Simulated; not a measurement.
The numbers below are computed, except where a source is named.
Species: Am II. Configuration: [Rn] 5f6 7s2 (not the ground configuration).

Level of theory: scalar-relativistic Kohn-Sham, r2SCAN, spin-polarised, spherical densities, finite nucleus; open shells are filled with parallel spins first (spin-orbit coupling, left out, can overturn this in heavy ions); meta-GGA in the generalised Kohn-Sham scheme; Fermi nuclear charge, rms radius 5.8948 fm (a radial shooting solver on a logarithmic mesh with Libxc functionals).

Energy parts (Ry):
total: -60739.3390
kinetic: 72329.5595
electron-nucleus: -154501.2745
Hartree: 22432.9566
exchange-correlation: -1000.5807

Orbitals (lengths in bohr, moments of r in powers of bohr; r(90%) holds 90 % of the orbital's charge):
| orbital | occ. | eigenvalue (Ry) | r(90%) |
|---|---|---|---|
| 1s down | 1 | -9227.794 | 0.0242 |
| 1s up | 1 | -9227.794 | 0.0242 |
| 2s down | 1 | -1750.339 | 0.0854 |
| 2s up | 1 | -1750.339 | 0.0854 |
| 2p down | 3 | -1438.191 | 0.0840 |
| 2p up | 3 | -1438.191 | 0.0840 |
| 3s up | 1 | -448.3028 | 0.207 |
| 3s down | 1 | -448.2320 | 0.207 |
| 3p up | 3 | -362.0245 | 0.218 |
| 3p down | 3 | -361.9504 | 0.218 |
| 3d up | 5 | -290.4510 | 0.206 |
| 3d down | 5 | -290.3949 | 0.206 |
| 4s up | 1 | -117.6190 | 0.434 |
| 4s down | 1 | -117.5858 | 0.434 |
| 4p up | 3 | -89.36919 | 0.474 |
| 4p down | 3 | -89.34800 | 0.474 |
| 4d up | 5 | -62.01798 | 0.503 |
| 4d down | 5 | -61.99149 | 0.503 |
| 4f up | 7 | -33.56046 | 0.515 |
| 4f down | 7 | -33.50227 | 0.515 |
| 5s up | 1 | -27.24658 | 0.887 |
| 5s down | 1 | -27.04439 | 0.883 |
| 5p up | 3 | -18.44379 | 1.01 |
| 5p down | 3 | -18.15888 | 1.00 |
| 5d up | 5 | -9.36901 | 1.20 |
| 5d down | 5 | -9.01502 | 1.19 |
| 6s up | 1 | -4.74351 | 1.94 |
| 6s down | 1 | -4.44897 | 1.98 |
| 6p up | 3 | -2.56706 | 2.43 |
| 6p down | 3 | -2.36636 | 2.50 |
| 5f up | 6 | -1.13175 | 1.98 |
| 5f down | 0 | -0.78853 | 2.14 |
| 7s up | 1 | -0.78061 | 5.03 |
| 7s down | 1 | -0.74023 | 5.24 |

The highest occupied level is 7s down at -10.071 eV. The configuration is held as typed, so some empty levels lie below it. Spin moment in Bohr magnetons: 6. Summed over all electrons, <r^2> = 80.36 bohr^2, which gives a Langevin (diamagnetic) susceptibility term of -63.6 x 10^-6 cm^3/mol. The electron density at the nucleus is 8.758e+06 e/bohr^3 (large components only).

The run behind this took 0.34 s on one thread (processor not recorded).
